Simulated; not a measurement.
Values are calculated unless marked as measured or tabulated.
Ionisation of the neptunium ion Np+, [Rn] 5f4 6d1 7s1, to [Rn] 5f5 as the strength of local exchange is varied. Code: a radial shooting solver on a logarithmic mesh with Libxc functionals. Model: scalar-relativistic Kohn-Sham, Slater X-alpha exchange (alpha = 2/3 is LDA exchange), no correlation, spin-polarised, spherical densities, finite nucleus; open shells are filled with parallel spins first (spin-orbit coupling, left out, can overturn this in heavy ions); Fermi nuclear charge, rms radius 5.7436 fm.

alpha  E(Np+) (hartree)  exchange (hartree)  IE (eV)  -e of the level emptied (eV)  <r> of it (bohr)
0.647       -28710.5525           -443.2040   10.126                    7.714 (6d)             2.961
0.667       -28724.3678           -457.1297   10.046                    7.897 (6d)             2.939
0.772       -28797.0102           -530.4591    9.579                    8.893 (6d)             2.832
0.824       -28833.0550           -566.9111    9.320                    9.411 (6d)             2.782
0.98        -28941.4649           -676.8087    8.447                   11.056 (6d)             2.647
?           -28803.9383           -537.4620    9.530                    8.991 (6d)             2.822

Which alpha was used in the last row?

Answer. alpha = 0.782. NIST Atomic Spectra Database: 11.5 +/- 0.4 eV (semi-empirical). The central value is not met in this range of alpha. Open shells are spherical and high-spin; term and fine-structure splittings are not resolved. Spin-orbit splitting is averaged out at the scalar-relativistic level.

Run times: 12 timed runs behind this needed 0.39 to 0.45 s of wall time each (median 0.43 s), on one thread (processor not recorded).
